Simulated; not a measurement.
Reactions of CH6AlGaSi (`[SiH3][Al]1[CH2][GaH]1`).

Isolated molecules relaxed with PBE0-D4/def2-TZVP; ΔE leaves out vibrations. CCSD(T)/CBS adds triple-zeta CCSD(T) − MP2 to the extrapolated MP2 energy (def2 sets, frozen cores). This one scheme is used for every species. DFT in def2-TZVPP. Elements past krypton have def2 core potentials. For Cd, Ga, Sn outer-core shells are correlated without core-valence functions, which leaves a few kJ/mol of doubt a bond. Scalar relativity is left out up to krypton. Each species was taken in one conformer, which may not be the lowest.

| reaction | PBE0-D4 (kJ/mol) | MP2/CBS(def2) (kJ/mol) | r2SCAN-D4 (kJ/mol) | CCSD(T)/CBS(def2) (kJ/mol) |
| --- | --- | --- | --- | --- |
| `[SiH3][Al]1[CH2][GaH]1` + H–F → `[F][Al]1[CH2][GaH]1` + SiH₄ | -158 | -180 | -172 | -172 |
| `[SiH3][Al]1[CH2][GaH]1` + `[SiH3]CS` → `[SiH3]CS[SiH3]` + `[CH2]1[AlH][GaH]1` | -30 | -47 | -33 | -36 |
| `[SiH3][Al]1[CH2][GaH]1` → `[CH2]1[AlH][GaH]1` + `[SiH2]` | 272 | 266 | 277 | 253 |
| `[SiH3][Al]1[CH2][GaH]1` + `C[S][Al]([F])[Cl]` → `C[S][Al]([F])[SiH3]` + `[Cl][Al]1[CH2][GaH]1` | -7 | -6 | -2 | -5 |
| `[SiH3][Al]1[CH2][GaH]1` + `CSBCl` → `[Cl][Al]1[CH2][GaH]1` + `CSB[SiH3]` | -60 | -70 | -63 | -67 |
| `[SiH3][Al]1[CH2][GaH]1` + `O[SiH]1C[SiH2]O1` → `[SiH3][SiH]1C[SiH2]O1` + `[OH][Al]1[CH2][GaH]1` | -5 | -9 | -4 | -5 |
| `[SiH3][Al]1[CH2][GaH]1` + `O[SiH2][O][SnH3]` → `[OH][Al]1[CH2][GaH]1` + `[SiH3][SiH2][O][SnH3]` | -7 | -9 | -6 | -6 |
| `[SiH3][Al]1[CH2][GaH]1` + HCl → `[Cl][Al]1[CH2][GaH]1` + SiH₄ | -146 | -167 | -153 | -156 |
| `[SiH3][Al]1[CH2][GaH]1` + `[OH][Cd][OH]` → `[OH][Cd][O][SiH3]` + `[CH2]1[AlH][GaH]1` | -74 | -97 | -83 | -89 |
| `[SiH3][Al]1[CH2][GaH]1` + `N=C=C(O)O` → `N=C=C(O)[SiH3]` + `[OH][Al]1[CH2][GaH]1` | -190 | -235 | -203 | -214 |

Largest T1 diagnostic: 0.017, for `[OH][Cd][OH]`.

Wall times of runs on species here (2 to 13 atoms): PBE0-D4/def2-TZVPP single point (23 runs), 0.15 to 15 s each; r2SCAN-D4/def2-TZVPP single point (23 runs), 0.5 to 10 s each; PBE0-D4/def2-TZVP relaxation (23 runs), 0.65 s to 4.9 min each; PBE0-D4/def2-TZVP vibrational analysis (20 runs), 0.9 s to 3.9 min each; CCSD(T)/def2-TZVPP single point (23 runs), 0.25 s to 8.9 min each. They ran on 2 to 4 threads of various AMD EPYC, Arm Neoverse and Intel Xeon processors (where recorded). Some hosts were shared, so the times are rough. The program was a development build.
